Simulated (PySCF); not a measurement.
Molfile (atoms numbered from 1):
```
C5H12OSi
     RDKit          3D

 19 18  0  0  0  0  0  0  0  0999 V2000
    2.3801    1.7739   -0.3387 C   0  0  0  0  0  0  0  0  0  0  0  0
    1.4993    1.0929    0.3692 C   0  0  0  0  0  0  0  0  0  0  0  0
    1.2151   -0.3630    0.1855 C   0  0  0  0  0  0  0  0  0  0  0  0
   -0.2315   -0.5838   -0.2869 C   0  0  1  0  0  0  0  0  0  0  0  0
   -0.4844   -2.0458   -0.6448 C   0  0  0  0  0  0  0  0  0  0  0  0
   -1.1019   -0.2045    0.7447 O   0  0  0  0  0  0  0  0  0  0  0  0
   -2.4471    0.6870    0.7101 Si  0  0  0  0  0  4  0  0  0  0  0  0
    2.5476    2.8262   -0.1850 H   0  0  0  0  0  0  0  0  0  0  0  0
    2.9816    1.3031   -1.0997 H   0  0  0  0  0  0  0  0  0  0  0  0
    0.9018    1.5827    1.1260 H   0  0  0  0  0  0  0  0  0  0  0  0
    1.8989   -0.7931   -0.5476 H   0  0  0  0  0  0  0  0  0  0  0  0
    1.3378   -0.8855    1.1374 H   0  0  0  0  0  0  0  0  0  0  0  0
   -0.4094    0.0407   -1.1741 H   0  0  0  0  0  0  0  0  0  0  0  0
   -1.5136   -2.1699   -0.9732 H   0  0  0  0  0  0  0  0  0  0  0  0
    0.1830   -2.3637   -1.4412 H   0  0  0  0  0  0  0  0  0  0  0  0
   -0.3226   -2.6709    0.2301 H   0  0  0  0  0  0  0  0  0  0  0  0
   -2.1803    2.0342    0.1938 H   0  0  0  0  0  0  0  0  0  0  0  0
   -3.4841    0.0875   -0.1375 H   0  0  0  0  0  0  0  0  0  0  0  0
   -2.7800    0.6611    2.1245 H   0  0  0  0  0  0  0  0  0  0  0  0
  1  2  2  0
  2  3  1  0
  3  4  1  0
  4  5  1  0
  4  6  1  0
  6  7  1  0
  1  8  1  0
  1  9  1  0
  2 10  1  0
  3 11  1  0
  3 12  1  0
  4 13  1  6
  5 14  1  0
  5 15  1  0
  5 16  1  0
  7 17  1  0
  7 18  1  0
  7 19  1  0
M  END
```

Geometry: GFN2-xTB; GIAO shifts from PySCF 2.14, gas phase, non-relativistic, averaged over equivalent atoms.

At PBE0/pcSseg-1 (186 basis functions, 29 s wall time on 1 thread of an Arm Neoverse V2, shared host):
```
      atoms  δ (ppm)
         C2    147.2
         C1    121.4
         C4     76.8
         C3     50.0
         C5     25.8
         O6     33.6
        Si7    -40.9
        H10     6.54
         H9     5.36
         H8     5.34
H17/H18/H19     4.90
        H13     3.43
        H12     2.35
        H11     1.84
H14/H15/H16     1.26
```

Scale: TMS for 13C (σ = 186.93 ppm) and 29Si (σ = 349.16 ppm) and 1H (σ = 31.72 ppm); 17O (σ = 336.08 ppm) vs H2O (reference shieldings calculated alike).

**Question.** Predict the values at KT2/IGLO-II on the same geometry.

**Answer.** 
```tsv
atoms	δ at KT2/IGLO-II	change
C2	134.9	-12.3
C1	109.4	-12.0
C4	79.2	+2.4
C3	50.4	+0.4
C5	24.9	-0.9
O6	46.3	+12.7
Si7	-42.5	-1.6
H10	6.45	-0.09
H9	5.07	-0.29
H8	5.02	-0.32
H17/H18/H19	5.56	+0.66
H13	3.75	+0.32
H12	2.40	+0.05
H11	1.99	+0.15
H14/H15/H16	1.14	-0.12
```

References, each an isolated molecule treated in the same way: TMS for 13C (σ = 190.93 ppm) and 29Si (σ = 363.63 ppm) and 1H (σ = 32.12 ppm); 17O (σ = 335.13 ppm) vs H2O.

The largest change is at O6 (oxygen bonded to C, Si). Cost: 239 basis functions, 43 s wall time on 1 thread of an Arm Neoverse V2, shared host. The order of the carbon signals is the same at both levels.

Experimental scales use liquid or dissolved standards, which lie at an offset from isolated H2O (liquid H2O: subtract about 36 ppm).
